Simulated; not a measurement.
Basis sets compared for trans-PtMe2(CNMe)2 (C₆H₁₂N₂Pt). Charge 0, multiplicity 1. Geometry PBE0-D4/def2-SVP. The program on 4 threads of Arm Neoverse V2 on a shared host; times are rough, and most runs start from earlier orbitals.

```xyz
21

Pt    0.0205   -0.0069    0.0045
C     0.0722    1.4207    1.6035
H    -0.8677    2.0008    1.6245
H     0.8993    2.1416    1.5018
H     0.1822    0.9394    2.5891
C     0.9091    1.2520   -1.1555
N     1.4436    2.0156   -1.8603
C     2.0796    2.9338   -2.7086
H     1.7552    3.9584   -2.4728
H     1.8350    2.7162   -3.7591
H     3.1707    2.8722   -2.5809
C    -0.0465   -1.4338   -1.5946
H    -0.9929   -1.3309   -2.1549
H     0.0077   -2.4730   -1.2312
H     0.7766   -1.3002   -2.3152
C    -0.8829   -1.2607    1.1607
N    -1.4334   -2.0173    1.8607
C    -2.0983   -2.9224    2.7010
H    -2.7852   -3.5520    2.1158
H    -2.6758   -2.3805    3.4648
H    -1.3691   -3.5730    3.2066
```

In the def2 sets Pt takes a core potential; there is no spin–orbit coupling.

Binding counts from free atoms (Pt triplet, C triplet, H doublet, N quartet) in the same basis, without a counterpoise term.

| level | functions | energy (Eh) | HOMO (eV) | LUMO (eV) | binding per atom (eV) | wall time |
| --- | --- | --- | --- | --- | --- | --- |
| PBE-D4/def2-SVP | 204 | -464.0445 | -4.39 | -1.55 | 4.31 | 2.7 s |
| PBE-D4/def2-TZVP | 360 | -464.4450 | -4.57 | -1.68 | 4.29 | 4.6 s |
| r2SCAN-D4/def2-TZVP (with forces) | 360 | -464.6812 | -4.71 | -1.54 | 4.17 | 12 s |
| PBE0-D4/def2-SVP | 204 | -464.0134 | -5.39 | -0.73 | 4.20 | 4.1 s |
| PBE0-D4/def2-TZVP | 360 | -464.4083 | -5.53 | -0.84 | 4.17 | 9 s |

**Question.** Estimate the rows for PBE-D4/def2-TZVPD, r2SCAN-D4/def2-TZVPD, PBE0-D4/def2-TZVPD.

**Answer.** 
```csv
level,functions,energy (Eh),HOMO (eV),LUMO (eV),binding per atom (eV),wall time
PBE-D4/def2-TZVPD,447,-464.4467,-4.60,-1.73,4.29,9 s
r2SCAN-D4/def2-TZVPD,447,-464.6823,-4.73,-1.57,4.17,15 s
PBE0-D4/def2-TZVPD,447,-464.4096,-5.55,-0.88,4.17,14 s
```
